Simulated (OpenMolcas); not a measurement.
Cm6+ in a point-charge field

Cm6+ among 8 point charges of -1 e arranged as a cube (Oh), 2.92 Å from the ion.

```json
{
 "Program": "OpenMolcas",
 "Method": "CASSCF",
 "Basis": "ANO-RCC-VTZP [9s8p6d4f2g1h]",
 "Scalar Hamiltonian": "DKH2, point nucleus",
 "Active space": "4 electrons in 7 orbitals (5f)",
 "State averaging": "2S+1 = 5 even, 35 roots; 2S+1 = 3 even, 126 roots kept (CI in the orbitals of an earlier block, 103 in the spin-orbit step); 2S+1 = 1 even, 75 roots kept (CI in the orbitals of an earlier block, 31 in the spin-orbit step)",
 "Spin-orbit coupling": "RASSI with atomic mean-field integrals over the reference wave functions"
}
```

The lowest spin-free states (labels of O, the rotations of Oh), above the lowest:

| State | Degeneracy | E (cm-1) | Free-ion L (%) |
| --- | --- | --- | --- |
| 5E | 2 | 0.0 | I (100) |
| 5T2 | 3 | 5.6 | I (100) |
| 5A2 | 1 | 53.2 | I (100) |
| 5T2 | 3 | 71.3 | I (100) |
| 5T1 | 3 | 84.7 | I (100) |
| 5A1 | 1 | 96.8 | I (100) |
| 5T1 | 3 | 13289 | F (100) |
| 5A1 | 1 | 13326 | S (100) |
| 5T2 | 3 | 13336 | F (100) |
| 5A2 | 1 | 13422 | F (100) |
| 3T1 | 3 | 16966 | K (100) |
| 3E | 2 | 16971 | K (100) |
| 3T2 | 3 | 16974 | K (100) |
| 3A2 | 1 | 16978 | K (100) |
| 3T2 | 3 | 16996 | K (100) |
| 3T1 | 3 | 16997 | K (100) |
| 5T2 | 3 | 20834 | G (100) |
| 5E | 2 | 20941 | G (100) |
| 5T1 | 3 | 20958 | G (100) |
| 5A1 | 1 | 20984 | G (100) |

The lowest levels with spin-orbit coupling:

| E (cm-1) | Degeneracy | Label | 2S+1 | J | |mJ| (%) |
| --- | --- | --- | --- | --- | --- |
| 0.0 | 1 | A1 | 5 (81 %) | 4.00 | 0 (58) |
| 32.7 | 3 | T1 | 5 (81 %) | 4.00 | 1 (58) |
| 56.0 | 2 | E | 5 (81 %) | 4.00 | 2 (50) |
| 95.1 | 3 | T2 | 5 (81 %) | 4.00 | 3 (58) |
| 7258 | 3 | T1 | 5 | 5.00 | 5 (35) |
| 7262 | 3 | T2 | 5 | 5.00 | 2 (33) |
| 7291 | 2 | E | 5 | 5.00 | 2 (50) |
| 7294 | 3 | T1 | 5 | 5.00 | 3 (56) |
| 13650 | 2 | E | 5 (90 %) | 6.00 | 0 (44) |
| 13650 | 3 | T2 | 5 (90 %) | 6.00 | 1 (52) |
| 13651 | 1 | A2 | 5 (90 %) | 6.00 | 2 (69) |
| 13672 | 3 | T2 | 5 (90 %) | 6.00 | 5 (43) |
| 13675 | 3 | T1 | 5 (90 %) | 6.00 | 4 (33) |
| 13678 | 1 | A1 | 5 (90 %) | 6.00 | 4 (87) |
| 18443 | 3 | T1 | 5 (73 %) | 7.00 | 7 (34) |
| 18445 | 3 | T2 | 5 (73 %) | 6.99 | 1 (33) |
| 18454 | 1 | A2 | 5 (73 %) | 7.00 | 2 (54) |
| 18461 | 3 | T2 | 5 (73 %) | 6.99 | 3 (53) |
| 18464 | 2 | E | 5 (73 %) | 7.00 | 4 (50) |
| 18467 | 3 | T1 | 5 (72 %) | 7.00 | 5 (54) |

Powder χT (cm3 K/mol): 0.0877 at 2 K, 0.432 at 10 K, 0.966 at 50 K, 1.02 at 100 K, 1.04 at 200 K, 1.05 at 300 K. The effective moment at 300 K is 2.828 √(χT) = 2.90 μB.

Hund's rules give f4 the level 5I4 with g = 0.600, so an isolated free-ion multiplet has χT = g² J(J+1) / 8 = 0.900 cm3 K/mol. The computed 1.051 at 300 K differs by +17 %, through the field's splitting, the mixing of terms and any other multiplet in reach.

Stevens parameters of the J = 4 multiplet, which is 95 cm-1 wide (cm-1, z along the main axis): B40 = -2.716e-02, B44 = -1.358e-01, B60 = 9.295e-05, B64 = -1.952e-03.

High states are left out of the spin-orbit mixing, so the order of close 5f levels may be wrong. This is an electrostatic model: the charges have no orbitals. The first state left out of the spin-orbit step lies near 35000 cm-1 above the lowest spin-free state of the reference (among the parities and spins computed), and the lists stop at four fifths of that energy or lower. No measured value stands beside these numbers.

The OpenMolcas run behind this took 66 s (wall time) on one thread of Arm Neoverse V2. Command: `OMP_NUM_THREADS=1 MOLCAS_MEM=2252 MOLCAS_PROJECT=a pymolcas a.inp > a.log`. The host was shared with other jobs.
